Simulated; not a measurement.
`[F][Sn]([F])([F])[SiH3]` and `O=C=[N][Sn]([F])([F])[F]` differ in one atom or group.

PBE0-D4/def2-TZVP geometries, multiplicity 1. Each molecule was computed in one conformer, which needn't be the lowest.

Elements past krypton have def2 core potentials.

| property | `[F][Sn]([F])([F])[SiH3]` |
| --- | --- |
| HOMO–LUMO gap (PBE0/def2-TZVPP) / eV | 7.64 |
| LUMO energy (PBE0/def2-TZVPP) / eV | -1.97 |
| size of the dipole moment (PBE/def2-TZVPP) / D | 5.26 |
| LUMO energy (B3LYP/def2-TZVPP) / eV | -2.28 |
| HOMO energy (PBE/def2-TZVPP) / eV | -8.25 |
| size of the dipole moment (ωB97M-V/def2-TZVPP) / D | 5.58 |

(1) Give the same properties after the change, and the shifts. (Best estimate.)

Answers

(1) Computed: 
```json
{"property": "HOMO–LUMO gap (PBE0/def2-TZVPP) / eV", "`O=C=[N][Sn]([F])([F])[F]`": "6.68", "shift": "-0.96"}
{"property": "LUMO energy (PBE0/def2-TZVPP) / eV", "`O=C=[N][Sn]([F])([F])[F]`": "-3.18", "shift": "-1.21"}
{"property": "size of the dipole moment (PBE/def2-TZVPP) / D", "`O=C=[N][Sn]([F])([F])[F]`": "0.75", "shift": "-4.51"}
{"property": "LUMO energy (B3LYP/def2-TZVPP) / eV", "`O=C=[N][Sn]([F])([F])[F]`": "-3.55", "shift": "-1.27"}
{"property": "HOMO energy (PBE/def2-TZVPP) / eV", "`O=C=[N][Sn]([F])([F])[F]`": "-8.36", "shift": "-0.11"}
{"property": "size of the dipole moment (ωB97M-V/def2-TZVPP) / D", "`O=C=[N][Sn]([F])([F])[F]`": "0.76", "shift": "-4.82"}
```

With PBE0 the HOMO falls by 0.24 eV and the LUMO falls by 1.21 eV, so the gap narrows by about 0.97 eV. PBE moves the HOMO by -0.11 eV and ωB97M-V by -0.43 eV. Dipoles are sizes alone; their direction can turn.

B3LYP here is the variant with VWN-RPA as its local correlation; programs differ in this.

Wall-clock times of runs on species here (7 to 8 atoms): PBE0-D4/def2-TZVPP single point (2 runs), 1.9 to 2.8 s each; B97M-V/def2-TZVPP single point (2 runs), 4.7 to 7.5 s each; wB97M-V/def2-TZVPP single point (2 runs), 7 to 10 s each; PBE0-D4/def2-TZVP relaxation (2 runs), 12 to 32 s each; PBE0-D4/def2-TZVP vibrational analysis (2 runs), 85 s to 2.2 min each. They ran on 4 threads of Arm Neoverse V2 or Intel Xeon Platinum 8375C. The hosts were shared, so the times are rough. The program was a development build.
